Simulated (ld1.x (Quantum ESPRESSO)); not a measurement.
**Building the PAW potential for europium (Eu) (PW91, scalar-relativistic).**

Eu, PAW, made with ld1.x (Quantum ESPRESSO) 7.5 (PW91, scalar-relativistic). Core [Kr] 4d10 4f7, reference 5s2 5p6 5d1 6s1 6p0. Waves: 5s (bound): rc 1.80 bohr; 6s (bound): rc 1.80 bohr; 5p (bound): rcut 3.00, rcutus 3.35 bohr; 6p (bound, empty): rcut 3.00, rcutus 3.35 bohr; 5d (bound): rcut 3.55, rcutus 4.00 bohr; 5d channel at 0.25 Ry: rcut 3.55, rcutus 4.00 bohr. Local part: all-electron potential smoothed inside 3.30 bohr (lloc = -1). Core correction: Bessel-smoothed model core inside 1.30 bohr. Augmentation charge: BESSEL, radius 2.05 bohr.

All-electron outer shells of the reference configuration (PW91, scalar-relativistic, ld1.x):

```csv
shell,level (eV),outermost node (bohr),outermost maximum (bohr)
4d,-133.94,0.27,0.57
5s,-43.68,0.67,1.23
5p,-22.85,0.72,1.41
6s,-3.33,1.67,3.69
4f,-1.82,–,0.59
6p,-1.10,2.04,5.18
5d,-1.10,0.82,2.24
```

(1) Does this generation succeed?

Answers

(1) No. ld1.x (Quantum ESPRESSO) 7.5 stopped with "invmat: error in DGETRF": a PAW channel has rcut = rcutus, so it is not pseudised and its block of the matrix B = ⟨φ|χ⟩ is zero.

Cost: the run behind this lasted 0.22 s of wall time on one thread (processor not recorded).
